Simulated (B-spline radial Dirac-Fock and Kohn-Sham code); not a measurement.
## How the binding energies of Pa³⁸⁺ add up

System: protactinium as Pa³⁸⁺ in the configuration [Kr] 4d10 4f7; nuclear rms radius 5.6995 fm (A = 231).

Input file task.json (cfg lists n, l and occupation; rrms is the nuclear radius in fm):

```json
{"items": [{
  "Z": 91,
  "q": 38,
  "cfg": [[1, 0, 2], [2, 0, 2], [2, 1, 6], [3, 0, 2], [3, 1, 6], [3, 2, 10], [4, 0, 2], [4, 1, 6], [4, 2, 10], [4, 3, 7]],
  "A": 231,
  "rrms": 5.6995,
  "do": ["binding"]
}]}
```

Launch: `python xray_run.py task.json out`

The computed values come from a B-spline atomic structure program: Dirac-Fock ΔSCF + Breit + QED. No correlation. Energies are counted from the vacuum level.

All terms are in eV, carry their sign (relaxation lowers the binding energy) and add up to the binding energy; ⟨r⟩ is the mean radius of the orbital in the initial state.

| subshell | −ε (Koopmans) | relaxation | Breit | self-energy | vacuum polarisation | binding energy | ⟨r⟩ (bohr) |
| --- | --- | --- | --- | --- | --- | --- | --- |
| K (1s) | 114860.6 | -80.09 | -461.98 | -326.61 | 80.30 | 114072.2 | 0.014 |
| L1 (2s) | 22718.8 | -39.41 | -57.69 | -53.03 | 12.53 | 22581.2 | 0.057 |
| L2 (2p1/2) | 21925.2 | -44.98 | -95.04 | -4.40 | 1.41 | 21782.2 | 0.047 |
| L3 (2p3/2) | 18294.0 | -39.30 | -51.63 | -4.88 | -0.37 | 18197.9 | 0.057 |
| M1 (3s) | 6847.5 | -15.20 | -11.97 | -12.59 | 2.95 | 6810.7 | 0.149 |
| M2 (3p1/2) | 6489.7 | -16.52 | -19.76 | -1.40 | 0.37 | 6452.4 | 0.140 |
| M3 (3p3/2) | 5639.7 | -14.03 | -10.26 | -1.34 | -0.11 | 5614.0 | 0.158 |
| M4 (3d3/2) | 5077.3 | -17.00 | -8.95 | 0.75 | -0.12 | 5051.9 | 0.136 |
| M5 (3d5/2) | 4905.0 | -16.13 | -6.09 | 0.31 | -0.11 | 4883.0 | 0.141 |
| N1 (4s) | 2724.7 | -3.02 | -3.38 | -3.64 | 0.86 | 2715.6 | 0.315 |
| N2 (4p1/2) | 2562.0 | -3.18 | -5.43 | -0.39 | 0.11 | 2553.1 | 0.313 |
| N3 (4p3/2) | 2318.1 | -2.48 | -2.70 | -0.38 | -0.03 | 2312.5 | 0.342 |
| N4 (4d3/2) | 2057.5 | -2.77 | -2.16 | 0.19 | -0.03 | 2052.7 | 0.334 |
| N5 (4d5/2) | 2010.1 | -2.53 | -1.38 | 0.07 | -0.03 | 2006.2 | 0.343 |
| N6,7 (4f) | 1686.9 | -3.09 | -0.35 | 0.14 | -0.02 | 1683.6 | 0.322 |

For the deepest level, K (1s), the Breit terms make up -0.405 % of the binding energy, QED -0.216 % and orbital relaxation -0.070 %.

Going to the tabulated ground configuration of the next ion removes an electron from N6,7 (4f), computed at 1683.6 eV. NIST lists 1670 ± 80 eV as the ionisation energy of this species (theoretical), -13.55 eV from the computed value, within the stated uncertainty.
